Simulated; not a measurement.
# MP2, SCS-MP2 and SOS-MP2 from spin components

System: C$_{5}$H$_{7}$Cl (SMILES C=C=CCCCl), singlet, at a GFN2-xTB geometry. Level: MP2/STO-3G. Sums are taken with unrounded values, so a last digit can differ.

Here is a job for the program.
Input:
```yaml
crystal:
  periodic: [false, false, false]
  atoms:
    - {symbol: C, position_ang: [3.48286300, -0.52740012, 0.40441931]}
    - {symbol: C, position_ang: [2.26935199, -0.80780085, 0.05499483]}
    - {symbol: C, position_ang: [1.05325469, -1.07221161, -0.30989078]}
    - {symbol: C, position_ang: [0.01961339, -0.02084293, -0.61325601]}
    - {symbol: C, position_ang: [-1.13047590, -0.12622236, 0.37877537]}
    - {symbol: Cl, position_ang: [-2.38992991, 1.08713936, 0.01472791]}
    - {symbol: H, position_ang: [3.76225378, -0.40721237, 1.43902622]}
    - {symbol: H, position_ang: [4.27144194, -0.41165179, -0.32198881]}
    - {symbol: H, position_ang: [0.72469504, -2.09961617, -0.40130465]}
    - {symbol: H, position_ang: [0.46869187, 0.97148557, -0.55482386]}
    - {symbol: H, position_ang: [-0.36389084, -0.16838578, -1.62620095]}
    - {symbol: H, position_ang: [-0.79081203, 0.06445238, 1.39690826]}
    - {symbol: H, position_ang: [-1.61121452, -1.10357377, 0.32775292]}
basis:
  gaussian:
    orbitals: STO-3G
magnetization: {spin_polarized: false}
correlation: {method: mp2}
```

It gave an SCF energy of -645.585225 Eh, a same-spin correlation energy of -0.043817 Eh and an opposite-spin one of -0.246230 Eh.

**Question.** Work out the MP2, SCS-MP2 (6/5 and 1/3) and SOS-MP2 (1.3 and 0) correlation and total energies.

**Answer.** MP2: -0.246230 + (-0.043817) = -0.290047 Eh, total -645.875272 Eh, as the program printed. SCS-MP2: 1.2 × (-0.246230) + (-0.043817)/3 = -0.310082 Eh, total -645.895307 Eh. SOS-MP2: 1.3 × (-0.246230) = -0.320099 Eh, total -645.905324 Eh. Opposite spins carry 85 % of the MP2 correlation; same-spin pairs are already kept apart by exchange.
